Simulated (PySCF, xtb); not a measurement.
B(H)(F)2(HOMe) (CH₅BF₂O), SMILES CO.FBF (of its parts, which are bonded in the computed structure), neutral, multiplicity 1.

Harmonic wavenumbers (cm⁻¹) from GFN2-xTB (xtb) at its own minimum, in rising order: 37, 157, 205, 305, 335, 425, 522, 715, 911, 987, 1008, 1041, 1045, 1133, 1158, 1265, 1398, 1448, 1466, 2587, 3004, 3007, 3059, 3451.

Task: What does B3LYP-D3(BJ)/def2-SVP (PySCF 2.14.0) give at its own minimum? (The exact figures need the calculation; the answer reports its results.)

Result: 66, 148, 186, 307, 329, 469, 585, 630, 980, 1060, 1069, 1076, 1146, 1175, 1319, 1357, 1452, 1467, 1485, 2565, 3055, 3153, 3191, 3794. Paired by order, the mean absolute difference is 70 cm⁻¹ and the zero-point energies are 43.8 and 45.8 kcal/mol.
